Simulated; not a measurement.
Consider the redistribution: `C[BH][GaH2]` + `F[SiH2][SiH2]Cl` → `CB[SiH2][SiH2]Cl` + `[F][GaH2]`.

Program: an electronic-structure code. Geometries: PBE0-D4/def2-TZVP. ΔE: electronic, gas phase. CCSD(T)/CBS adds triple-zeta CCSD(T) − MP2 to the extrapolated MP2 energy (def2 sets, frozen cores). This one scheme is used for every species. DFT in def2-TZVPP. For Ga outer-core shells are correlated without core-valence functions, which leaves a few kJ/mol of doubt a bond. Scalar relativity is left out up to krypton. Each species was taken in one conformer, which may not be the lowest.

`C[BH][GaH2]`:

Cartesian coordinates in Å:
```
C 1.092 -0.870 -0.335
B 0.375 0.288 0.420
Ga -1.620 0.832 0.210
H 1.878 -1.355 0.251
H 1.625 -0.352 -1.152
H 0.461 -1.626 -0.803
H 1.064 0.960 1.145
H -2.123 1.832 -0.904
H -2.753 0.292 1.168
```

`F[SiH2][SiH2]Cl`:

Cartesian coordinates in Å:
```
F -0.611 -0.622 2.182
Si -0.472 -0.905 0.607
Si 0.469 0.954 -0.467
Cl 0.575 0.418 -2.458
H 0.396 -2.096 0.423
H -1.825 -1.182 0.063
H 1.841 1.262 0.006
H -0.373 2.172 -0.357
```

`CB[SiH2][SiH2]Cl`:

Z-matrix (Å, degrees):
```
C
B 1 1.548
H 1 1.092 2 114.5
H 1 1.091 2 116.2 3 -130.7
H 1 1.106 2 102.8 3 114.1
Si 2 2.009 1 122.8 3 157.7
H 2 1.200 1 119.4 3 -30.4
Si 6 2.346 2 104.4 1 88.5
H 6 1.491 2 114.8 1 -155.6
H 6 1.491 2 114.9 1 -28.2
Cl 8 2.072 6 108.6 2 -51.6
H 8 1.485 6 113.2 2 -170.3
H 8 1.485 6 111.9 2 66.3
```

`[F][GaH2]`:

```xyz
4

F    -0.642    1.400   -0.543
Ga    0.049   -0.108    0.042
H     0.595   -1.028   -1.088
H    -0.003   -0.265    1.588
```

CCSD(T)/CBS gives +0.13 eV.

(1) Another level gave +0.21 eV. Which?
A. HF/def2-TZVPP
B. r2SCAN-D4/def2-TZVPP
C. SCS-MP2/def2-TZVPP
D. PBE-D4/def2-TZVPP

Largest T1 diagnostic among the species: 0.014.

Answers

(1) A. HF/def2-TZVPP 0.21, SCS-MP2/def2-TZVPP 0.09, r2SCAN-D4 0.02, PBE-D4 -0.03 eV.

From PBE to PBE0 (25 % exact exchange), in def2-TZVPP and without D4, ΔE moves by +0.05 eV. The D4 term adds −0.06 eV with B3LYP and −0.04 eV with PBE0; it sums over pairs of atoms, weighted by their polarisabilities, and B3LYP, whose exchange is more repulsive, gets the larger term.

B3LYP here is the variant with VWN-RPA as its local correlation; programs differ in this.

CCSD(T)/CBS has its own doubt, a few kJ/mol and more with outer-core shells, so smaller differences from it don't rank the levels.

Wall-clock times of runs on species here (4 to 13 atoms): PBE-D4/def2-TZVPP single point (4 runs), 1.4 to 3.5 s each on 2 to 4 threads; PBE0-D4/def2-TZVPP single point (4 runs), 2.2 to 4.7 s each on 2 to 4 threads; r2SCAN-D4/def2-TZVPP single point (4 runs), 2.8 to 6.5 s each on 2 to 4 threads; CCSD(T)/def2-TZVPP single point (4 runs), 3.2 s to 4.2 min each on 2 to 4 threads, plus one NVIDIA H100 GPU for 2 of the runs; PBE0-D4/def2-TZVP relaxation (4 runs), 9.5 to 80 s each on 2 to 4 threads; PBE0-D4/def2-TZVP vibrational analysis (2 runs), 27 to 79 s each on 2 threads. They ran on AMD EPYC 7R13 or Arm Neoverse V1 (where recorded). Some hosts and some GPUs were shared, so the times are rough. The program was a development build.
